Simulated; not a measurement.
A set of 12 reactions (substitution), with CCSD(T)/CBS values in kJ/mol:

| reaction | ΔE |
| --- | --- |
| `C=C(Cl)CC` + `BS` → `BSC(=C)Cl` + `CC` | 26.1 |
| `OB([SiH3])CI` + H–F → `FCI` + `OB[SiH3]` | 126.3 |
| `C[CH2][Ga]([Cl])[Cl]` + `O[SiH2]S` → `CO[SiH2]S` + `[CH3][Ga]([Cl])[Cl]` | 52.7 |
| `CC(N)N[SiH3]` + `[OH][Al]([OH])[F]` → `C[O][Al]([OH])[F]` + `NCN[SiH3]` | 77.7 |
| `COB(O)S` + `N[SiH](F)S` → `CS[SiH](N)F` + `OB(O)S` | -33.2 |
| `CC(=O)N(C)C` + `F[SiH](S)S` → `CS[SiH](F)S` + `CNC(C)=O` | -19.6 |
| `[CH3][Ge]([OH])([OH])[GeH3]` + `FC1(S)CO1` → `CSC1(F)CO1` + `[OH][GeH]([OH])[GeH3]` | 45.4 |
| `CC(F)[SiH2]F` + HCl → `CC(F)Cl` + `F[SiH3]` | 26.5 |
| `FC(Cl)(Cl)Br` + HBr → `FC(Cl)(Br)Br` + HCl | -2.5 |
| `C#CC` + `BN[SiH2][SiH3]` → `BN(C)[SiH2][SiH3]` + `C#C` | 50.0 |
| `CNC(N)=O` + `CN[SiH2]O` → `CN[SiH2]OC` + `NC(N)=O` | 29.0 |
| `C[As]1N[SiH2]1` + `[F][Zr]([F])([Cl])[SeH]` → `C[Se][Zr]([F])([F])[Cl]` + `N1[SiH2][AsH]1` | 21.7 |

Program: an electronic-structure code. Geometries: PBE0-D4/def2-TZVP. ΔE: electronic, gas phase. CCSD(T)/CBS adds triple-zeta CCSD(T) − MP2 to the extrapolated MP2 energy (def2 sets, frozen cores). This one scheme is used for every species. Functionals use def2-TZVPP. def2 core potentials past Kr. For As, Br, Ga, Ge, I, Se, Zr outer-core shells are correlated without core-valence functions, which leaves a few kJ/mol of doubt a bond. Scalar relativity is left out up to krypton. One conformer a species, not always the lowest. Close contacts that the SMILES don't draw, and that count in the energies: H···Zr 2.72 Å in `C[Se][Zr]([F])([F])[Cl]`.

**Question.** Give the mean, mean absolute and largest difference (level minus CCSD(T)/CBS, kJ/mol) for: PBE-D4, r2SCAN-D4, PBE0-D4, ωB97M-V, B2PLYP, HF/def2-TZVPP, SCS-MP2/def2-TZVPP, CCSD(T)/def2-TZVPP, HF/def2-QZVPP, MP2/def2-QZVPP, SCS-MP2/def2-QZVPP, HF/CBS(def2), MP2/CBS(def2), CCSD/CBS(def2). (Estimate.)

**Answer.** Computed: 
| level | mean | mean absolute | largest |
| --- | --- | --- | --- |
| PBE-D4 | -3.0 | 4.6 | -15.7 |
| r2SCAN-D4 | -2.0 | 4.5 | -16.4 |
| PBE0-D4 | -1.4 | 3.7 | -9.7 |
| ωB97M-V | -1.4 | 3.6 | -15.1 |
| B2PLYP | -2.8 | 5.4 | -21.0 |
| HF/def2-TZVPP | -4.7 | 13.6 | -39.9 |
| SCS-MP2/def2-TZVPP | -1.2 | 2.4 | -6.7 |
| CCSD(T)/def2-TZVPP | 0.0 | 2.3 | -5.4 |
| HF/def2-QZVPP | -4.9 | 13.8 | -40.1 |
| MP2/def2-QZVPP | 1.3 | 3.2 | 11.6 |
| SCS-MP2/def2-QZVPP | -1.2 | 1.6 | -4.2 |
| HF/CBS(def2) | -5.0 | 13.8 | -40.1 |
| MP2/CBS(def2) | 1.4 | 4.0 | 14.0 |
| CCSD/CBS(def2) | 0.1 | 1.7 | -4.3 |

The largest T1 diagnostic in the set is 0.016, for `[F][Zr]([F])([Cl])[SeH]` (customary mark 0.02).

CCSD(T)/CBS is a level of theory with its own doubt, and the functionals carry their triple-zeta basis error, so these figures describe this set and don't rank the functionals.

Wall-clock times of runs on species here (2 to 15 atoms): PBE-D4/def2-TZVPP single point (47 runs), 0.2 to 16 s each on 2 to 4 threads, plus one NVIDIA H100 GPU for 4 of the runs; B97M-V/def2-TZVPP single point (36 runs), 0.45 to 15 s each on 2 to 4 threads, plus one NVIDIA H100 GPU for 2 of the runs; MP2/def2-QZVPP single point (36 runs), 3.4 to 47 s each on 2 to 4 threads, plus one NVIDIA H100 GPU for 5 of the runs; PBE0-D4/def2-TZVP vibrational analysis (36 runs), 1.2 s to 5.4 min each on 2 to 4 threads, plus one NVIDIA H100 GPU for 3 of the runs. They ran on various AMD EPYC, Arm Neoverse and Intel Xeon processors (where recorded). Some hosts and some GPUs were shared, so the times are rough. The program was a development build.
